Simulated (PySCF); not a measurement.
BO, charge +1, singlet, at a GFN2-xTB geometry (a state made from the parent by changing its charge), atoms displaced at random by about 0.08 Å a coordinate; TPSS/def2-SVP, gradient run with PySCF.

PySCF was given this input:
```python
from pyscf import gto, scf, dft

mol = gto.M(
    atom='''
B     0.050618   -0.060612   -0.756981
O    -0.050561   -0.019262    0.486687
''',
    basis='def2-svp',
    charge=1,
    spin=0,
    verbose=4,
)

mf = dft.RKS(mol)
mf.xc = 'tpss'
mf.grids.level = 1
mf.kernel()
g = mf.nuc_grad_method()
g.grid_response = False
grad = g.kernel()
```

The log (banner, timings and long lists left out):

```
PySCF version 2.14.0

[INPUT] verbose = 4
[INPUT] num. atoms = 2
[INPUT] num. electrons = 12
[INPUT] charge = 1
[INPUT] spin (= nelec alpha-beta = 2S) = 0
[INPUT] symmetry False subgroup None
[INPUT] Mole.unit = angstrom
[INPUT] Symbol           X                Y                Z      unit          X                Y                Z       unit  Magmom
[INPUT]  1 B      0.050618000000  -0.060612000000  -0.756981000000 AA    0.095654156973  -0.114540079862  -1.430486771499 Bohr   0.0
[INPUT]  2 O     -0.050561000000  -0.019262000000   0.486687000000 AA   -0.095546442584  -0.036399904611   0.919705138386 Bohr   0.0

nuclear repulsion = 16.9545330120371
number of shells = 12
number of NR pGTOs = 48
number of NR cGTOs = 28
basis = def2-svp
ecp = {}

******** <class 'pyscf.dft.rks.RKS'> ********
method = RKS
initial guess = minao
damping factor = 0
level_shift factor = 0
DIIS = <class 'pyscf.scf.diis.CDIIS'>
diis_start_cycle = 1
diis_space = 8
diis_damp = 0
SCF conv_tol = 1e-09
SCF conv_tol_grad = None
SCF max_cycles = 50
direct_scf = True
direct_scf_tol = 1e-13
XC library pyscf.dft.libxc version 7.1.2
    S. Lehtola, C. Steigemann, M. J. T. Oliveira, and M. A. L. Marques,  SoftwareX 7, 1–5 (2018)
XC functionals = tpss
    J. Tao, J. P. Perdew, V. N. Staroverov, and G. E. Scuseria,  Phys. Rev. Lett. 91, 146401 (2003)
    J. P. Perdew, J. Tao, V. N. Staroverov, and G. E. Scuseria,  J. Chem. Phys. 120, 6898 (2004)
    J. Tao, J. P. Perdew, V. N. Staroverov, and G. E. Scuseria,  Phys. Rev. Lett. 91, 146401 (2003)
    J. P. Perdew, J. Tao, V. N. Staroverov, and G. E. Scuseria,  J. Chem. Phys. 120, 6898 (2004)
radial grids:
    Treutler-Ahlrichs [JCP 102, 346 (1995); DOI:10.1063/1.469408] (M4) radial grids

becke partition: Becke, JCP 88, 2547 (1988); DOI:10.1063/1.454033
pruning grids: <function nwchem_prune>
grids dens level: 1
symmetrized grids: False
atomic radii adjust function: <function treutler_atomic_radii_adjust>
small_rho_cutoff = 0
Set gradient conv threshold to 3.16228e-05
Initial guess from minao.
tot grids = 10360
init E= -100.019981354986
  HOMO = -0.446846828844948  LUMO = -0.249557679795638  gap/eV = 5.36851
cycle= 1 E= -99.1978746027127  delta_E= 0.822  |g|= 1.02  |ddm|= 1.96
  HOMO = -0.604739345029923  LUMO = -0.397498531202222  gap/eV = 5.63931
cycle= 2 E= -93.0133319492749  delta_E= 6.18  |g|= 3.88  |ddm|= 3.43
  HOMO = -0.666448793718025  LUMO = -0.56528470346633  gap/eV = 2.75282
cycle= 3 E= -99.4640961378535  delta_E= -6.45  |g|= 0.228  |ddm|= 3.18
  HOMO = -0.664969778052678  LUMO = -0.614167191401524  gap/eV = 1.38241
cycle= 4 E= -99.4841418739415  delta_E= -0.02  |g|= 0.0551  |ddm|= 0.363
  HOMO = -0.670018022153352  LUMO = -0.61897456117693  gap/eV = 1.38896
cycle= 5 E= -99.4849335554304  delta_E= -0.000792  |g|= 0.0101  |ddm|= 0.0439
  HOMO = -0.670503896620504  LUMO = -0.619247189405546  gap/eV = 1.39477
cycle= 6 E= -99.4849409131064  delta_E= -7.36e-06  |g|= 0.00798  |ddm|= 0.00249
  HOMO = -0.670603797643297  LUMO = -0.619193596525061  gap/eV = 1.39894
cycle= 7 E= -99.4849511191161  delta_E= -1.02e-05  |g|= 0.00435  |ddm|= 0.00285
  HOMO = -0.670786837518494  LUMO = -0.619066201272247  gap/eV = 1.40739
cycle= 8 E= -99.484955388284  delta_E= -4.27e-06  |g|= 0.000308  |ddm|= 0.00356
  HOMO = -0.670760490381362  LUMO = -0.619045946081741  gap/eV = 1.40722
cycle= 9 E= -99.4849554096315  delta_E= -2.13e-08  |g|= 3.06e-05  |ddm|= 0.000201
  HOMO = -0.670764057403062  LUMO = -0.619048920322345  gap/eV = 1.40724
cycle= 10 E= -99.4849554098721  delta_E= -2.41e-10  |g|= 7.54e-06  |ddm|= 2.81e-05
  HOMO = -0.670761538420544  LUMO = -0.619048621286804  gap/eV = 1.40718
Extra cycle  E= -99.484955409509  delta_E= 3.63e-10  |g|= 4.15e-05  |ddm|= 3.42e-05
converged SCF energy = -99.484955409509

******** <class 'pyscf.grad.rks.Gradients'> for <class 'pyscf.dft.rks.RKS'> ********
unit = Eh/Bohr
grid_response = False
--------------- RKS gradients ---------------
         x                y                z
0 B     0.0052030842    -0.0021284647    -0.0638167277
1 O    -0.0052824104     0.0021143108     0.0649448416
----------------------------------------------
```
